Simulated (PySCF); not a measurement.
Method used: delta-SCF UKS SCAN, pcX-2 on the ionised atom, pcseg-1 elsewhere, spin-free X2C in PySCF. Geometries: PBE0-D3(BJ)/def2-SVP; isolated species, one conformer each. Kα1 is taken as the energy difference of the 1s-hole and 2p3/2-hole states at the ground state's geometry. Spin–orbit and ligand-field terms were added within each 2p shell after the spin-free SCF.

```json
{"site": "silicon in `[GeH3][CH2][SiH2]c1ccncc1`", "Si 2p3/2 (eV)": "106.51"}
{"site": "Si1 in `[SiH3:1][S:2][SiH2:3][GeH2:4][GeH3:5]`", "Si 2p3/2 (eV)": "107.26"}
{"site": "Si5 in `[CH3:1][C:2]#[C:3][GeH2:4][SiH2:5][SiH3:6]`", "Si 2p3/2 (eV)": "106.15"}
```

Q: What are the Si 1s binding energies, and the Kα1 emission energies that follow?

A: 
```csv
site,bonded to,1s (eV),2p3/2 (eV),Kα1 = 1s − 2p3/2 (eV)
Si5 in `[CH3:1][C:2]#[C:3][GeH2:4][SiH2:5][SiH3:6]`,"2 H, Ge and Si",1845.82,106.15,1739.67
silicon in `[GeH3][CH2][SiH2]c1ccncc1`,2 C and 2 H,1846.31,106.51,1739.80
Si1 in `[SiH3:1][S:2][SiH2:3][GeH2:4][GeH3:5]`,S and 3 H,1847.08,107.26,1739.82
```

Ranges: 1s 1.26 eV, 2p3/2 1.11 eV, Kα1 0.15 eV. A straight-line fit of 1s on 2p3/2 has slope 1.11.

Cost: 3 timed runs behind this (inputs of 15 to 20 atoms) needed 83 s to 3.3 min of wall time each, on one thread of Arm Neoverse N1 or Arm Neoverse V2 (where recorded). Some hosts were shared with other jobs, which can slow a run.
